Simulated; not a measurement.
# A relaxation, step by step

CH8AsBO, singlet, PBE0-D4/def2-TZVP. Settings:

```yaml
hamiltonian: {xc: pbe0, dispersion: d4}
relax: {f_tol: 0.005, max_steps: 200}
```

Start, a step off a saddle point along its unstable mode:

```json
{"atom": "B1", "x (Å)": "-0.1917", "y (Å)": "0.3839", "z (Å)": "1.0367"}
{"atom": "O2", "x (Å)": "0.3015", "y (Å)": "-0.8926", "z (Å)": "0.6826"}
{"atom": "C3", "x (Å)": "-0.5175", "y (Å)": "-1.6002", "z (Å)": "-0.2019"}
{"atom": "H4", "x (Å)": "-1.3698", "y (Å)": "0.6688", "z (Å)": "0.8476"}
{"atom": "H5", "x (Å)": "0.3136", "y (Å)": "0.9311", "z (Å)": "2.0057"}
{"atom": "H6", "x (Å)": "0.7001", "y (Å)": "0.5639", "z (Å)": "-0.1144"}
{"atom": "As7", "x (Å)": "0.5944", "y (Å)": "2.0158", "z (Å)": "-0.4862"}
{"atom": "H8", "x (Å)": "-1.4212", "y (Å)": "-1.9009", "z (Å)": "0.3357"}
{"atom": "H9", "x (Å)": "0.0311", "y (Å)": "-2.4806", "z (Å)": "-0.5370"}
{"atom": "H10", "x (Å)": "-0.8281", "y (Å)": "-1.0320", "z (Å)": "-1.1013"}
{"atom": "H11", "x (Å)": "2.0935", "y (Å)": "1.8357", "z (Å)": "-0.5896"}
{"atom": "H12", "x (Å)": "0.2942", "y (Å)": "1.5073", "z (Å)": "-1.8779"}
```

```tsv
step	energy less the last (meV)	largest force component (eV/Å)
1	1108.5	1.711
7	92.0	0.367
13	80.9	0.091
19	72.3	0.113
25	45.5	0.483
31	16.2	0.197
37	12.1	0.073
43	9.5	0.063
49	7.4	0.099
55 (rejected trial)	4.8	0.048
61 (rejected trial)	2.7	0.101
67	1.4	0.010
73	1.2	0.045
79	0.7	0.045
85	0.2	0.005
91	0.0	0.015
95	0.0	0.003
```

Step 31, positions (Å) and forces (eV/Å):

```
atom       x       y       z      Fx      Fy      Fz
  B1  -0.656   0.118   1.507  -0.015   0.049   0.025
  O2  -0.199  -1.069   1.079   0.049  -0.052   0.022
  C3  -0.726  -1.716  -0.057  -0.144  -0.084  -0.082
  H4  -1.575   0.650   0.941  -0.010   0.009  -0.005
  H5  -0.143   0.577   2.486  -0.009  -0.005  -0.015
  H6   2.101   0.667  -1.136  -0.010   0.000   0.001
 As7   1.188   1.785  -0.657   0.018   0.004  -0.018
  H8  -1.172  -2.673   0.248   0.097   0.197  -0.078
  H9   0.091  -1.917  -0.758  -0.099   0.014   0.053
 H10  -1.492  -1.098  -0.550   0.129  -0.122   0.080
 H11   2.156   2.861  -1.129  -0.005   0.001   0.017
 H12   0.425   1.815  -1.973  -0.001  -0.012   0.000
```

Last step (95):

```csv
atom,x (Å),y (Å),z (Å)
B1,-0.3735,0.0832,1.2237
O2,-0.1500,-1.2017,0.9052
C3,-1.0533,-1.9372,0.1089
H4,-1.4060,0.6197,0.9179
H5,0.4622,0.6291,1.8881
H6,2.6288,1.3623,-0.8682
As7,1.1453,1.6480,-1.0261
H8,-1.2769,-2.8813,0.6096
H9,-0.5854,-2.1535,-0.8548
H10,-1.9809,-1.3816,-0.0573
H11,1.2683,3.0298,-0.4075
H12,1.3215,2.1833,-2.4396
```

Hardware: 8 CPU threads of an Intel Xeon, shared host. Wall time about 5 min.
